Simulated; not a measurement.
The neptunium ion Np54+, configuration [Kr] 4d3.

Calculated with a radial shooting solver on a logarithmic mesh with Libxc functionals: scalar-relativistic Kohn-Sham, r2SCAN, spin-polarised, spherical densities, finite nucleus; open shells are filled with parallel spins first (spin-orbit coupling, left out, can overturn this in heavy ions); meta-GGA in the generalised Kohn-Sham scheme; Fermi nuclear charge, rms radius 5.7436 fm.

Energy parts (eV):
part                       energy
total                  -722408.93
kinetic                 862732.72
electron-nucleus      -1712520.54
Hartree                 137243.80
exchange-correlation     -9864.90

Orbitals (lengths in bohr, moments of r in powers of bohr; r(max) is where P^2 peaks; r(90%) holds 90 % of the orbital's charge):
1s up: occ. 1; eigenvalue (eV) -122069.7; <1/r> 125.0; r(max) 0.007970; r(90%) 0.0249
1s down: occ. 1; eigenvalue (eV) -122069.7; <1/r> 125.0; r(max) 0.007970; r(90%) 0.0249
2s up: occ. 1; eigenvalue (eV) -25317.43; <1/r> 29.51; r(max) 0.04749; r(90%) 0.0881
2s down: occ. 1; eigenvalue (eV) -25310.37; <1/r> 29.52; r(max) 0.04748; r(90%) 0.0881
2p up: occ. 3; eigenvalue (eV) -21465.41; <1/r> 24.51; r(max) 0.04069; r(90%) 0.0861
2p down: occ. 3; eigenvalue (eV) -21459.46; <1/r> 24.51; r(max) 0.04068; r(90%) 0.0861
3s up: occ. 1; eigenvalue (eV) -8501.170; <1/r> 11.02; r(max) 0.1337; r(90%) 0.211
3s down: occ. 1; eigenvalue (eV) -8499.279; <1/r> 11.02; r(max) 0.1337; r(90%) 0.211
3p up: occ. 3; eigenvalue (eV) -7422.152; <1/r> 9.618; r(max) 0.1364; r(90%) 0.220
3p down: occ. 3; eigenvalue (eV) -7419.689; <1/r> 9.619; r(max) 0.1364; r(90%) 0.220
3d up: occ. 5; eigenvalue (eV) -6525.876; <1/r> 8.899; r(max) 0.1114; r(90%) 0.206
3d down: occ. 5; eigenvalue (eV) -6520.670; <1/r> 8.897; r(max) 0.1114; r(90%) 0.206
4s up: occ. 1; eigenvalue (eV) -3952.117; <1/r> 5.257; r(max) 0.2851; r(90%) 0.410
4s down: occ. 1; eigenvalue (eV) -3935.561; <1/r> 5.255; r(max) 0.2850; r(90%) 0.410
4p up: occ. 3; eigenvalue (eV) -3556.321; <1/r> 4.735; r(max) 0.2996; r(90%) 0.433
4p down: occ. 3; eigenvalue (eV) -3540.083; <1/r> 4.730; r(max) 0.2997; r(90%) 0.433
4d up: occ. 3; eigenvalue (eV) -3196.984; <1/r> 4.406; r(max) 0.2943; r(90%) 0.438
4d down: occ. 0; eigenvalue (eV) -3180.504; <1/r> 4.405; r(max) 0.2942; r(90%) 0.438

The highest occupied level is 4d up at -3197.0 eV. For comparison, the ionisation energy in NIST's Atomic Spectra Database is 3255 eV (theoretical). In exact Kohn-Sham theory the highest level is minus the ionisation energy; the functional's error, spin-orbit coupling or QED terms that a run lacks, the filling of open shells and the uncertainty of a tabulated value can all part the two. Summed over all electrons, <r^2> = 1.563 bohr^2, which gives a Langevin (diamagnetic) susceptibility term of -1.24 x 10^-6 cm^3/mol. The density falls to 0.001 e/bohr^3 at r = 0.82 bohr.

The run behind this took 0.17 s of wall time on one thread (processor not recorded).
